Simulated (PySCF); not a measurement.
Species: C6H11Br.
Numbering: `[Br:1][CH:2]1[CH2:3][CH2:4][CH2:5][CH2:6][CH2:7]1` (hydrogens: H8 on C2; H9, H10 on C3; H11, H12 on C4; H13, H14 on C5; H15, H16 on C6; H17, H18 on C7)

Geometry (PBE0-D3(BJ)/def2-SVP, Å), atoms numbered from 1 in this order:
```xyz
18
C6H11Br angstrom
Br     1.6554    1.2246    1.4413
C      1.2393    0.6099   -0.3913
C     -0.0009    1.3209   -0.9099
C     -1.2793    0.8496   -0.2265
C     -1.4230   -0.6676   -0.2990
C     -0.1963   -1.3704    0.2748
C      1.0834   -0.9026   -0.4087
H      2.1286    0.9161   -0.9572
H      0.1219    2.4107   -0.8201
H     -0.0596    1.0975   -1.9918
H     -1.2573    1.1676    0.8297
H     -2.1499    1.3445   -0.6851
H     -2.3324   -0.9913    0.2320
H     -1.5562   -0.9707   -1.3539
H     -0.1217   -1.1585    1.3549
H     -0.2926   -2.4631    0.1754
H      1.9704   -1.3798    0.0342
H      1.0612   -1.2023   -1.4734
```

The calculation used TDDFT wB97X-D/def2-SVPD, vertical, gas phase, core orbitals frozen in the response in PySCF. Relativistic effects, spin–orbit coupling among them, are left out although an element past zinc is present.

Ground-to-excited transition dipoles (e·a0, same axes as the geometry; the sign carries no meaning), for the states with f of 0.002 or more among the lowest 9:

| state | E (hartree) | μx | μy | μz |
| --- | --- | --- | --- | --- |
| S3 | 0.2825 | 0.545 | 0.274 | 0.048 |
| S4 | 0.2860 | 0.270 | -0.559 | 0.125 |
| S5 | 0.3020 | -0.096 | 0.155 | 0.031 |
| S6 | 0.3021 | 0.098 | 0.014 | -0.326 |
| S7 | 0.3034 | 0.011 | 0.069 | 0.278 |
| S8 | 0.3070 | 0.069 | -0.144 | 0.031 |
| S9 | 0.3119 | -0.566 | -0.498 | -0.995 |

Q: What oscillator strength does each state have?

A: f = (2/3) ΔE |μ|² with ΔE in hartree (27.2114 eV).

```json
{"state": "S3", "|μ|² (au)": "0.375", "|μ| (D)": "1.56", "f": "0.071"}
{"state": "S4", "|μ|² (au)": "0.401", "|μ| (D)": "1.61", "f": "0.076"}
{"state": "S5", "|μ|² (au)": "0.034", "|μ| (D)": "0.47", "f": "0.007"}
{"state": "S6", "|μ|² (au)": "0.116", "|μ| (D)": "0.87", "f": "0.023"}
{"state": "S7", "|μ|² (au)": "0.082", "|μ| (D)": "0.73", "f": "0.017"}
{"state": "S8", "|μ|² (au)": "0.026", "|μ| (D)": "0.41", "f": "0.005"}
{"state": "S9", "|μ|² (au)": "1.558", "|μ| (D)": "3.17", "f": "0.324"}
```

Q: Which bond between heavy atoms lies closest to the direction of the S9 transition dipole?

A: Br1–C2, at 17° from it; next C5–C6 and C4–C5 at 61°.

Q: What angle do the transition dipoles of S6 and S9 make?

A: |cos θ| = |μa·μb| / (|μa| |μb|) = 0.62, so θ ≈ 52° (taken between 0 and 90°, since the signs are arbitrary).

Q: What peak molar absorption coefficient would the strongest computed level give as a lone Gaussian band 0.5 eV wide at half height?

A: ε(max) = 2.175×10⁸ f / FWHM, with the width in cm⁻¹. S9: 2.175×10⁸ × 0.3241 / 4033 ≈ 17000 L mol⁻¹ cm⁻¹.

The vertical ionisation energy (ΔSCF) is 9.91 eV, 1.43 eV above S9.

Hardware: Arm Neoverse V2, one thread, no GPU, on a shared host. Cost: 2.6 min wall.

One conformer stands for the species.
